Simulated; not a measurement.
An input meant for Si(vinyl)3(NiPr2) (C12H23NSi) (charge 0, singlet).

```yaml
crystal:
  periodic: [false, false, false]
  atoms:
    - {symbol: Si, position_ang: [0.369875, 0.480537, 0.171158]}
    - {symbol: C, position_ang: [0.238641, 0.856514, 1.257508]}
    - {symbol: C, position_ang: [0.808962, 0.856232, 2.072432]}
    - {symbol: H, position_ang: [-0.408644, 0.955530, 1.486222]}
    - {symbol: H, position_ang: [1.678450, 0.928237, 1.859815]}
    - {symbol: H, position_ang: [0.702875, 1.027237, 2.803972]}
    - {symbol: C, position_ang: [1.713388, 0.292314, 0.004211]}
    - {symbol: C, position_ang: [1.975840, 0.968205, -0.316582]}
    - {symbol: H, position_ang: [1.716355, -0.289562, 0.196330]}
    - {symbol: H, position_ang: [1.765849, 1.657461, -0.518586]}
    - {symbol: H, position_ang: [2.618416, 0.825486, -0.458280]}
    - {symbol: C, position_ang: [0.082974, 1.609774, -0.443965]}
    - {symbol: C, position_ang: [-0.123468, 2.450424, -0.139943]}
    - {symbol: H, position_ang: [0.042786, 1.309685, -1.100762]}
    - {symbol: H, position_ang: [-0.105369, 2.585445, 0.592954]}
    - {symbol: H, position_ang: [-0.305096, 2.607171, -0.606016]}
    - {symbol: N, position_ang: [-0.169920, -0.451733, -0.141545]}
    - {symbol: C, position_ang: [0.105961, -0.898387, -0.875976]}
    - {symbol: C, position_ang: [0.353154, -1.660673, -0.762191]}
    - {symbol: C, position_ang: [-0.572236, -0.746799, -1.564714]}
    - {symbol: C, position_ang: [-0.906161, -0.779282, 0.225928]}
    - {symbol: C, position_ang: [-0.789237, -1.049864, 1.053298]}
    - {symbol: C, position_ang: [-1.554215, -0.018713, 0.233963]}
    - {symbol: H, position_ang: [0.671658, -0.549602, -1.229175]}
    - {symbol: H, position_ang: [-0.232846, -2.006721, -0.585062]}
    - {symbol: H, position_ang: [0.532187, -2.246115, -1.323164]}
    - {symbol: H, position_ang: [0.759797, -1.738151, -0.291481]}
    - {symbol: H, position_ang: [-1.070321, -1.091328, -1.444747]}
    - {symbol: H, position_ang: [-0.707381, 0.003919, -1.932578]}
    - {symbol: H, position_ang: [-0.255323, -0.891199, -2.484427]}
    - {symbol: H, position_ang: [-1.316890, -1.147859, -0.202424]}
    - {symbol: H, position_ang: [-0.662259, -0.608338, 1.492044]}
    - {symbol: H, position_ang: [-0.345130, -1.537726, 1.020409]}
    - {symbol: H, position_ang: [-1.584005, -1.298966, 1.496478]}
    - {symbol: H, position_ang: [-2.483620, -0.254143, 0.459125]}
    - {symbol: H, position_ang: [-1.614762, 0.573388, 0.726097]}
    - {symbol: H, position_ang: [-1.650919, 0.224522, -0.435834]}
basis:
  gaussian: {orbitals: cc-pVDZ}
hamiltonian: {xc: {name: r2SCAN50}}
scf: {lower_state_search: off}
output: {forces: true}
```

```sh
$ dft run in.yaml --threads 2 --pin off --events-out ev --progress --plain --max-ram 32768MiB --backend cuda --devices 0, --max-vram 18GiB
```

Shortened log:

```
Functional definition: r2SCAN50
2883 factors; integrals over basis functions are off by at most 4.7e-4 eV
mean field evaluation 1: about -21688.8050 eV, gradient 2.4e2 eV
mean field evaluation 2: about -21234.5217 eV, gradient 5.4e2 eV
mean field evaluation 4: about -21783.4050 eV, gradient 3.0e1 eV
mean field evaluation 8: about -21788.3040 eV, gradient 4.3e0 eV
mean field evaluation 16: about -21788.3454 eV, gradient 3.1e-3 eV
a density is far from that of the atoms, so the factors are made again for it
3057 factors; integrals over basis functions are off by at most 4.3e-4 eV
mean field evaluation 32: about -21788.3456 eV, gradient 4.7e-4 eV
mean field -21788.34557662 eV, -800.7069312696 hartree, gradient 5.3e-6 eV, S^2 0.000000; 0 other end points of the search recorded, 0 dependent functions left out
reference -21788.34558398 eV, -800.7069315400 hartree; 58, 58 occupied and 257, 257 virtual orbitals, 3057 factors
Total energy: -21788.34558398 eV, -800.7069315400 hartree
Atom 0 at     0.369875     0.480537     0.171158 Å, force    36.061085    22.037650   -25.247715 eV/Å
Atom 1 at     0.238641     0.856514     1.257508 Å, force     0.960977    16.586467    24.303536 eV/Å
Atom 2 at     0.808962     0.856232     2.072432 Å, force    29.101963    -3.939887    15.495807 eV/Å
Atom 3 at    -0.408644     0.955530     1.486222 Å, force   -44.027258     7.094615    14.496929 eV/Å
Atom 4 at     1.678450     0.928237     1.859815 Å, force    13.337377    -0.613932    -0.658225 eV/Å
Atom 5 at     0.702875     1.027237     2.803972 Å, force    -5.727491     7.146524    32.344631 eV/Å
Atom 6 at     1.713388     0.292314     0.004211 Å, force   -41.601044   -79.218150    43.568757 eV/Å
Atom 7 at     1.975840     0.968205    -0.316582 Å, force    31.901509   123.876403   -51.643147 eV/Å
Atom 8 at     1.716355    -0.289562     0.196330 Å, force     4.517083   -75.065083    24.363091 eV/Å
Atom 9 at     1.765849     1.657461    -0.518586 Å, force    -9.228221    31.423192    -9.334129 eV/Å
Atom 10 at     2.618416     0.825486    -0.458280 Å, force    55.956497    -4.745286   -14.220288 eV/Å
Atom 11 at     0.082974     1.609774    -0.443965 Å, force    13.755819   -35.295957   -10.561533 eV/Å
Atom 12 at    -0.123468     2.450424    -0.139943 Å, force    24.883697    27.089825   111.652785 eV/Å
Atom 13 at     0.042786     1.309685    -1.100762 Å, force    -2.527504   -13.488853   -38.684712 eV/Å
Atom 14 at    -0.105369     2.585445     0.592954 Å, force     0.366659     9.058541    33.166355 eV/Å
Atom 15 at    -0.305096     2.607171    -0.606016 Å, force   -50.361801    53.410737  -120.815552 eV/Å
Atom 16 at    -0.169920    -0.451733    -0.141545 Å, force    27.340208    25.634496    13.565390 eV/Å
Atom 17 at     0.105961    -0.898387    -0.875976 Å, force    11.184354    94.749615   -54.579304 eV/Å
Atom 18 at     0.353154    -1.660673    -0.762191 Å, force    40.892181  -135.572600   -25.564068 eV/Å
Atom 19 at    -0.572236    -0.746799    -1.564714 Å, force    12.376169    40.434615   -69.958721 eV/Å
Atom 20 at    -0.906161    -0.779282     0.225928 Å, force   -55.072204   -18.244925   -31.471475 eV/Å
Atom 21 at    -0.789237    -1.049864     1.053298 Å, force   -33.141149   -52.429250    74.940607 eV/Å
Atom 22 at    -1.554215    -0.018713     0.233963 Å, force   -46.862108    19.189605    14.453175 eV/Å
Atom 23 at     0.671658    -0.549602    -1.229175 Å, force    25.843174    16.756908   -15.106328 eV/Å
Atom 24 at    -0.232846    -2.006721    -0.585062 Å, force   -34.821898   -26.199111    12.959511 eV/Å
Atom 25 at     0.532187    -2.246115    -1.323164 Å, force     5.534226   -12.423396   -13.925797 eV/Å
Atom 26 at     0.759797    -1.738151    -0.291481 Å, force    47.897158   -11.864572    53.994774 eV/Å
Atom 27 at    -1.070321    -1.091328    -1.444747 Å, force   -65.165321   -42.761765    11.377694 eV/Å
Atom 28 at    -0.707381     0.003919    -1.932578 Å, force    -4.708812    16.478636    -4.646953 eV/Å
Atom 29 at    -0.255323    -0.891199    -2.484427 Å, force     1.289535    -4.038125    -5.589150 eV/Å
Atom 30 at    -1.316890    -1.147859    -0.202424 Å, force   -24.915816   -28.283095   -25.109642 eV/Å
Atom 31 at    -0.662259    -0.608338     1.492044 Å, force    15.626588    45.858071    47.558088 eV/Å
Atom 32 at    -0.345130    -1.537726     1.020409 Å, force    39.920678   -44.844539     2.727379 eV/Å
Atom 33 at    -1.584005    -1.298966     1.496478 Å, force    -6.420312    -4.429221     4.602159 eV/Å
Atom 34 at    -2.483620    -0.254143     0.459125 Å, force    -6.534324    -1.897026     1.113957 eV/Å
Atom 35 at    -1.614762     0.573388     0.726097 Å, force    -0.469889    22.306656    18.173472 eV/Å
Atom 36 at    -1.650919     0.224522    -0.435834 Å, force    -7.161784    16.222217   -37.741358 eV/Å
Dipole moment:    -0.339583    -0.310091    -0.171944 e Å
Checks for a lower state left out: stability, starts, cluster_reference, orbital_swaps, neighbouring_geometries, increment
```

Problem. Something in this input is off. What?

Solution. The geometry is squeezed to about two thirds of its size. The calculation finished and met its thresholds. The result belongs to that input, not to the species as meant.

Cost: the calculation behind this (37 atoms in its input) took 17 s (wall time) on one NVIDIA H100 GPU, with 2 threads of AMD EPYC 7R13. The host and GPU were shared with other jobs. The program was a development build.
